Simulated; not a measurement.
The same path of C$_{2}$H$_{7}$ClSSi (12 atoms, charge 0, multiplicity 1) was run 3 times with different band settings. Lost on the way: Si4–H11. Made: S3–H11.

Method: UKS B3LYP-D4/6-31G* in the program.

Relaxed end points:

```xyz
12
Properties=species:S:1:pos:R:3
C -0.599 0.289 1.523
C 0.763 0.441 0.855
S 1.259 -1.006 -0.202
Si -0.022 -0.776 -1.885
Cl 0.270 1.051 -2.852
H -0.791 1.151 2.174
H -0.640 -0.619 2.132
H -1.408 0.241 0.788
H 1.560 0.503 1.602
H 0.817 1.346 0.244
H -1.461 -0.802 -1.533
H 0.328 -1.874 -2.812
```

```xyz
12
Properties=species:S:1:pos:R:3
C -0.729 0.427 1.326
C 0.686 0.321 0.774
S 0.929 -1.054 -0.441
Si -0.734 -0.438 -2.246
Cl 0.459 1.332 -2.700
H -0.789 1.288 2.000
H -1.005 -0.468 1.896
H -1.461 0.565 0.524
H 1.427 0.172 1.563
H 0.967 1.211 0.204
H 0.247 -2.004 0.239
H 0.080 -1.407 -3.105
```

Common settings: movable images 7; climbing image yes; spring 5.0 eV/Å²; optimiser quadratic models (default); start path through a guess of the saddle point; iteration limit 60; end points relaxed.

| run | force threshold |
| --- | --- |
| 1 | 0.03 eV/Å |
| 2 | 0.2 eV/Å |
| 3 | 0.5 eV/Å |

What does each run give, and how far can it be trusted?

Run 1: converged after 29 iterations, highest image 2.712 eV above the first end. Neighbouring images differ by up to 1.3 eV, so the band resolves the path poorly. A vibrational analysis at the climbing image gives one clearly imaginary mode, 1009i cm⁻¹: a first-order saddle point.
Run 2: converged after 7 iterations, highest image 2.724 eV above the first end. The threshold of 0.2 eV/Å is loose, so the images may lie well off the minimum-energy path. Neighbouring images differ by up to 1.4 eV, so the band resolves the path poorly. The order of the stationary point at the top wasn't checked.
Run 3: converged after 4 iterations, highest image 2.833 eV above the first end. The threshold of 0.5 eV/Å is loose, so the images may lie well off the minimum-energy path. Neighbouring images differ by up to 1.3 eV, so the band resolves the path poorly. The order of the stationary point at the top wasn't checked.
The orbitals stay closed-shell, which can raise the energy where a bond breaks towards radicals; this wasn't checked here.

Wall-clock times: B3LYP-D4/6-31G* relaxation (2 runs, 12 atoms), 25 to 45 s each; B3LYP-D4/6-31G* vibrational analysis, 85 s; B3LYP-D4/6-31G* path search (3 runs, 12 atoms), 68 s to 5.5 min each. They ran on 2 threads of AMD EPYC 9R45 (Zen 5). Launch command: `dft run input.yaml --threads 2 --pin off --max-ram 3072MiB --backend cpu --events-out ev --progress --plain --runs-dir out`. This isn't a like-for-like benchmark. The hosts were shared with other jobs. The program was a development build.
